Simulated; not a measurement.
C6H16ClNSn (`CC(C)(C)[NH][Sn]([CH3])([CH3])[Cl]`), relaxed with RKS PBE0-D4/def2-TZVP from a GFN2-xTB geometry. The force threshold is 0.005 eV/Å; the program also tests the step.

Charge 0, multiplicity 1. Sn takes the def2 core potential.

Start:

```xyz
25

C     1.351   -1.445   -0.020
C     0.004   -1.255   -0.707
C     0.115   -1.700   -2.172
C    -1.064   -2.093   -0.001
N    -0.327    0.160   -0.727
Sn   -0.442    1.466    0.865
C    -0.911    3.377   -0.106
C     1.339    1.486    2.165
Cl   -2.281    0.939    2.251
H     1.694   -2.470   -0.133
H     2.083   -0.774   -0.460
H     1.262   -1.225    1.042
H     0.421   -2.741   -2.229
H     0.849   -1.086   -2.688
H    -0.843   -1.591   -2.677
H    -0.818   -3.151   -0.049
H    -1.137   -1.797    1.044
H    -2.035   -1.939   -0.467
H    -1.177    0.268   -1.274
H    -1.801    3.275   -0.717
H    -0.077    3.678   -0.729
H    -1.086    4.128    0.655
H     1.389    2.451    2.657
H     2.228    1.334    1.565
H     1.261    0.707    2.915
```

```json
{"step": "1", "energy (eV)": "-26319.5781", "largest force (eV/Å)": "0.896", "largest move (Å)": "0.000"}
{"step": "2", "energy (eV)": "-26319.6756", "largest force (eV/Å)": "0.231", "largest move (Å)": "0.177"}
{"step": "3", "energy (eV)": "-26319.6984", "largest force (eV/Å)": "0.143", "largest move (Å)": "0.067"}
{"step": "4", "energy (eV)": "-26319.7020", "largest force (eV/Å)": "0.062", "largest move (Å)": "0.034"}
{"step": "5", "energy (eV)": "-26319.7037", "largest force (eV/Å)": "0.030", "largest move (Å)": "0.030"}
{"step": "6", "energy (eV)": "-26319.7054", "largest force (eV/Å)": "0.042", "largest move (Å)": "0.044"}
{"step": "7", "energy (eV)": "-26319.7074", "largest force (eV/Å)": "0.057", "largest move (Å)": "0.073"}
{"step": "8", "energy (eV)": "-26319.7093", "largest force (eV/Å)": "0.106", "largest move (Å)": "0.137"}
{"step": "9", "energy (eV)": "-26319.7117", "largest force (eV/Å)": "0.098", "largest move (Å)": "0.037"}
{"step": "10", "energy (eV)": "-26319.7170", "largest force (eV/Å)": "0.093", "largest move (Å)": "0.103"}
{"step": "11", "energy (eV)": "-26319.7195", "largest force (eV/Å)": "0.178", "largest move (Å)": "0.179"}
{"step": "12", "energy (eV)": "-26319.7230", "largest force (eV/Å)": "0.126", "largest move (Å)": "0.032"}
{"step": "13", "energy (eV)": "-26319.7264", "largest force (eV/Å)": "0.051", "largest move (Å)": "0.058"}
{"step": "14", "energy (eV)": "-26319.7298", "largest force (eV/Å)": "0.098", "largest move (Å)": "0.149"}
{"step": "15", "energy (eV)": "-26319.7311", "largest force (eV/Å)": "0.064", "largest move (Å)": "0.063"}
{"step": "16", "energy (eV)": "-26319.7316", "largest force (eV/Å)": "0.024", "largest move (Å)": "0.027"}
{"step": "17", "energy (eV)": "-26319.7318", "largest force (eV/Å)": "0.012", "largest move (Å)": "0.025"}
{"step": "18", "energy (eV)": "-26319.7319", "largest force (eV/Å)": "0.006", "largest move (Å)": "0.016"}
{"step": "19", "energy (eV)": "-26319.7319", "largest force (eV/Å)": "0.005", "largest move (Å)": "0.013"}
{"step": "20", "energy (eV)": "-26319.7319", "largest force (eV/Å)": "0.006", "largest move (Å)": "0.014"}
{"step": "21", "energy (eV)": "-26319.7320", "largest force (eV/Å)": "0.005", "largest move (Å)": "0.011"}
{"step": "22", "energy (eV)": "-26319.7320", "largest force (eV/Å)": "0.004", "largest move (Å)": "0.008"}
```

End:

```xyz
25

C     1.017   -1.561    0.365
C    -0.045   -1.252   -0.680
C     0.444   -1.711   -2.052
C    -1.339   -1.984   -0.325
N    -0.251    0.196   -0.740
Sn   -0.241    1.468    0.820
C    -1.190    3.246    0.140
C     1.687    1.674    1.692
Cl   -1.595    0.639    2.584
H     1.247   -2.629    0.370
H     1.940   -1.015    0.156
H     0.670   -1.301    1.371
H     0.607   -2.792   -2.072
H     1.379   -1.209   -2.310
H    -0.294   -1.470   -2.823
H    -1.189   -3.067   -0.299
H    -1.707   -1.661    0.651
H    -2.113   -1.771   -1.068
H    -1.003    0.413   -1.384
H    -2.198    3.011   -0.202
H    -0.621    3.685   -0.681
H    -1.253    3.962    0.959
H     1.704    2.559    2.328
H     2.435    1.776    0.905
H     1.908    0.795    2.295
```

Run time 45 s (6 threads of an AMD EPYC 7R13 on a shared host and a share of an NVIDIA H100 80 GB); peak host memory 1.1 GiB.
